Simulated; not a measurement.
Reactions of `[SiH3][SiH2]BS`.

Gas-phase electronic energies from the program, PBE0-D4/def2-TZVP geometries. CCSD(T)/CBS is the MP2 limit (def2-TZVPP, def2-QZVPP) plus CCSD(T) − MP2 in def2-TZVPP, frozen cores. This one scheme is used for every species. DFT in def2-TZVPP. Each species was taken in one conformer, which may not be the lowest.

```tsv
reaction	r2SCAN-D4 (eV)	ωB97M-V (eV)	PBE-D4 (eV)
`[SiH3][SiH2]BS` + `N[SiH3]` → `[SiH3]NBS` + disilane	-1.17	-1.24	-1.09
`[SiH3][SiH2]BS` + fluoromethane → `FC[SiH2]BS` + SiH₄	0.38	0.27	0.44
`[SiH3][SiH2]BS` + silanol → `[SiH3]O[SiH2]BS` + SiH₄	-0.96	-1.07	-0.78
`[SiH3][SiH2]BS` + NH₃ → `NBS` + disilane	-1.18	-1.26	-1.10
`[SiH3][SiH2]BS` + H₂ → `B[SiH2][SiH3]` + H₂S	1.03	0.92	1.06
`[SiH3][SiH2]BS` + HCl → `[SiH3][SiH2]BCl` + H₂S	0.14	0.10	0.16
`[SiH3][SiH2]BS` + `[OH][AlH2]` → `[AlH2][O]B[SiH2][SiH3]` + H₂S	-0.29	-0.35	-0.24
`[SiH3][SiH2]BS` + `CBO` → `CBO[SiH2][SiH3]` + `BS`	-0.70	-0.79	-0.54
`[SiH3][SiH2]BS` + SiH₄ → `[SiH3]B[SiH2][SiH3]` + H₂S	1.23	1.25	1.19
`[SiH3][SiH2]BS` + `OBO` → `OBO[SiH2][SiH3]` + `BS`	-0.80	-0.89	-0.63
```

**Question.** Give the CCSD(T)/CBS values in the same order. (Estimate.)

**Answer.** The calculation gave: -1.20, 0.35, -1.04, -1.17, 0.94, 0.12, -0.31, -0.77, 1.22, -0.86 eV.

Largest T1 diagnostic: 0.016, for `[SiH3][SiH2]BS`.

Wall-clock times of runs on species here (2 to 14 atoms): PBE-D4/def2-TZVPP single point (24 runs), 0.1 to 3.9 s each; MP2/def2-QZVPP single point (14 runs), 4.3 to 51 s each. They ran on 2 to 4 threads of various AMD EPYC, Arm Neoverse and Intel Xeon processors (where recorded). Some hosts were shared, and the program was a development build.
